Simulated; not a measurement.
Species: Bk V. Configuration: [Rn] 5f7. Calculated with a radial shooting solver on a logarithmic mesh with Libxc functionals: non-relativistic Kohn-Sham, PBE, spin-polarised, spherical densities, point nucleus; open shells are filled with parallel spins first (spin-orbit coupling, left out, can overturn this in heavy ions); relativity is left out, which matters for an element this heavy.

Normalised radial functions P(r) = r R(r), r in bohr:

r	5d up	6p up	5f up
0.0006971	0.0000	0.0005	0.0000
0.0009297	0.0000	0.0008	0.0000
0.00125	0.0000	0.0015	0.0000
0.001667	0.0001	0.0025	0.0000
0.002241	0.0002	0.0045	0.0000
0.003014	0.0004	0.0078	0.0000
0.004019	0.0008	0.0132	0.0000
0.005404	0.0019	0.0223	0.0000
0.007208	0.0043	0.0362	0.0000
0.00969	0.0097	0.0577	0.0001
0.01303	0.0211	0.0878	0.0004
0.01738	0.0435	0.1239	0.0013
0.02336	0.0874	0.1605	0.0036
0.03116	0.1616	0.1781	0.0096
0.04189	0.2780	0.1495	0.0248
0.05632	0.4212	0.0481	0.0594
0.07512	0.5258	-0.1079	0.1270
0.101	0.4771	-0.2371	0.2462
0.1347	0.1661	-0.1943	0.4035
0.1811	-0.3654	0.0685	0.5453
0.2435	-0.7436	0.3279	0.5395
0.3248	-0.5239	0.2321	0.2756
0.4366	0.3141	-0.2260	-0.2424
0.5824	1.1238	-0.5089	-0.7762
0.783	1.3015	-0.1732	-1.0669
1.053	0.8635	0.5273	-0.9847
1.404	0.3644	0.9271	-0.6838
1.888	0.0899	0.7945	-0.3539
2.518	0.0126	0.4110	-0.1352
3.385	0.0008	0.1221	-0.0333
4.551	0.0000	0.0182	-0.0045

5d up: eigenvalue -175.02 eV, 2 radial nodes at r = 0.149, 0.396 bohr, <r> = 0.786 bohr, 90 % of the charge inside 1.14 bohr. 6p up: eigenvalue -62.046 eV, 4 radial nodes at r = 0.0620, 0.170, 0.382, 0.845 bohr, <r> = 1.64 bohr, 90 % of the charge inside 2.34 bohr. 5f up: eigenvalue -57.940 eV, 1 radial node at r = 0.385 bohr, <r> = 1.03 bohr, 90 % of the charge inside 1.59 bohr.

Run time: the calculation behind this needed 0.32 s of wall time on one thread (processor not recorded).
